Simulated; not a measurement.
Final energies of [Ta(O)F2]+ ([O]=[Ta+]([F])[F]) in kcal/mol relative to the state "singlet", each level at its own relaxed geometry (unnamed code in def2-TZVP with def2 ECPs; open shells unrestricted; singlets unrestricted at PBE, unrestricted at r2SCAN, unrestricted at B3LYP (VWN5), unrestricted at PBE0). An optimiser finds the nearest stationary point, so a lower structure may exist.

The multiplicity alone is fixed; the levels may sit in different spatial states of the open shells.

The structure taken as zero, at PBE0/def2-TZVP with def2 ECPs:

```xyz
4

Ta     0.1954     0.4435     0.1691
O      1.3985    -0.5997    -0.3456
F     -0.7012    -0.4827     1.4484
F     -0.8927     0.6389    -1.2718
```
Charge +1, spin multiplicity 1.

```
state                                               ends at PBE0 as   PBE  r2SCAN  B3LYP (VWN5)  PBE0
-------  ----------------------------------------------------------  ----  ------  ------------  ----
singlet  bonds of the start, pyramidal, angles summing to 318° (Cs)   0.0     0.0           0.0   0.0
triplet                   bonds of the start, trigonal planar (C2v)  64.7    57.4          55.3  56.4
```

Spin–orbit coupling is left out, which matters for heavy atoms.
